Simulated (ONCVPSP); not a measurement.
**actinium: one change to an ONCV potential, before and after**

| Quantity | Value |
| --- | --- |
| Element | actinium |
| Generator | ONCVPSP 4.0.1 |
| Type | optimised norm-conserving Vanderbilt (ONCV) |
| Functional | revPBE |
| Relativity | scalar-relativistic |
| Frozen core | [Xe] 4f14 5d10 |
| Valence charge | 11 |
| Reference configuration | 6s2 6p6 6d1 7s2 |
| Partial waves | 6s+7s: rc 2.20 bohr, ncon 4, nbas 8, qcut 4.3 1/bohr, 2 projectors; 6p: rc 2.45 bohr, ncon 4, nbas 7, qcut 5.7 1/bohr, 3 projectors, debl 1.3 Ha; 6d: rc 3.05 bohr, ncon 4, nbas 7, qcut 3.6 1/bohr, 2 projectors, debl 3.1 Ha; f scattering state at 0.47 Ha: rc 2.85 bohr, ncon 4, nbas 9, qcut 3.6 1/bohr, 2 projectors, debl 1.6 Ha |
| Local potential | polynomial inside 1.60 bohr (lpopt 5, dvloc0 1 Ha) |
| Core correction | polynomial model core, fcfact 0.2 |

In the f channel the program set the typed energies aside and used 0.002, 1.602 Ha.

Change: local potential polynomial inside 1.60 bohr (lpopt 5, dvloc0 0.5 Ha).

Cutoffs: the cutoffs (Ha) at which the residual kinetic energy of the hardest occupied pseudo-wave falls to 1 and 0.1 mHa per electron; they do not see the model core or the augmentation charge, which bear on the density cutoff. Errors are all-electron minus pseudo energies relative to the spin-unpolarised reference configuration.

Task: How do hardness, ghosts and transferability respond?

Result: The potential gets neither clearly harder nor softer (10 Ha and 26 Ha → 10 Ha and 26 Ha); the lowest positive-energy flag moves from s at 15.1 eV to s at 5.1 eV; the errors of the 3 common tests hardly move; the range in which the s phases agree widens (upper end 0.5 → at the end of the scan); neither file shows a bound ghost.

```csv
quantity,base,changed
"cutoff, loose",10 Ha,10 Ha
"cutoff, tight",26 Ha,26 Ha
bound ghosts,none,none
GHOST(+) flags under 300 eV,"s at 15.1 eV, d at 136.6 eV, p at 170.0 eV","s at 5.1 eV, d at 134.6 eV, p at 164.2 eV"
tests with a reliable result,3 of 4,3 of 4
"error for 6s2 6p6 6d1 7s1, meV [ΔE 6.19 eV]",-2.8,-2.7
"error for 6s2 6p6 6d1 7s0, meV [ΔE 17.32 eV]",-10,-10
"error for 6s2 6p6 6d1.5 7s1.5, meV [ΔE 0.85 eV]",-3.1,-3.1
s: phases at 2.23 bohr within 0.05 rad from the reference energy up to (Ha; the scan ends near 5),0.5,to the end of the scan
p: phases at 2.48 bohr within 0.05 rad from the reference energy up to (Ha; the scan ends near 5),to the end of the scan,to the end of the scan
d: phases at 3.10 bohr within 0.05 rad from the reference energy up to (Ha; the scan ends near 5),1.4,1.4
f: phases at 2.90 bohr within 0.05 rad from the reference energy up to (Ha; the scan ends near 5),0.6,0.6
"rms error of d²Exc/dni dnj with the model core, mHa",0.75,0.75
```

Base: The cutoffs count occupied waves only; projector 2 of the f channel, the hardest unoccupied one, needs 53 Ha at the loose tolerance. Changed file: The cutoffs count occupied waves only; projector 2 of the f channel, the hardest unoccupied one, needs 53 Ha at the loose tolerance.

Run times: of two timed runs behind this, the shorter took 5.3 s of wall time and the longer 5.6 s, on one thread (processor not recorded).
